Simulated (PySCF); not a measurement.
**Computed properties of C2H2BF2N, SMILES C1=N[C@H](B1F)F**

C2H2BF2N, SMILES F[C@H]1B(C=N1)F. The structure is a stationary point at r2SCAN-D4/def2-SVP. The structure was generated by enumeration; whether it is a known compound was not checked. The values are those of a single conformer. All values are computed for the isolated molecule unless a solvent is named; none is compared with measurement here.

**Structure.** All 18 harmonic modes at r2SCAN-D4/def2-SVP (PySCF) are real, so it is a minimum. With heavy atoms numbered as in [F:1][B:2]1[CH:3]=[N:4][C@H:5]1[F:6], the shortest bond between them is C3–N4 at 1.305 Å and the longest B2–C5 at 1.589 Å.

**Vibrations.** The strongest infrared lines (harmonic, unscaled, degenerate partners summed) lie at 1482 cm⁻¹ (301 km/mol, B 62 %, C 17 %, F 15 %), 1121 cm⁻¹ (89 km/mol, H 52 %, C 30 %, F 14 %), 817 cm⁻¹ (67 km/mol, C 44 %, H 22 %, F 18 %, B 8 %). The softest mode is at 153 cm⁻¹ and the zero-point energy is 29.1 kcal/mol.

**Electronic structure.** CAM-B3LYP/def2-TZVP (PySCF) places the frontier levels at -9.54 and -0.80 eV, a gap of 8.74 eV, and gives a dipole moment of 2.78 D and a mean polarisability of 40.3 bohr³. PBE/def2-TZVP (PySCF) at the same geometry gives -6.69 and -3.09 eV, so its gap is 5.14 eV narrower. An orbital gap is neither the optical nor the fundamental gap.

**Excitations.** TDDFT-ωB97X/def2-SVPD (PySCF) has S1 at 4.31 eV (287 nm, f = 0.008, weak); the most intense of the 10 singlets computed lies at 9.19 eV (f = 0.10). T1 (TDA) is at 3.35 eV. TDDFT-PBE/def2-SVPD (PySCF) puts S1 at 3.99 eV. No vertical singlet excitation falls in the visible range (under 3.1 eV).

**NMR.** GIAO shifts at PBE0/pcSseg-1 (PySCF) (non-relativistic, atoms alike by connectivity averaged): ¹³C from 114.9 to 206.4 ppm against TMS; ¹H from 6.3 to 9.8 ppm against TMS; ¹⁹F from -169.5 to -118.4 ppm against CFCl3; ¹¹B at 9.7 ppm against BF3.
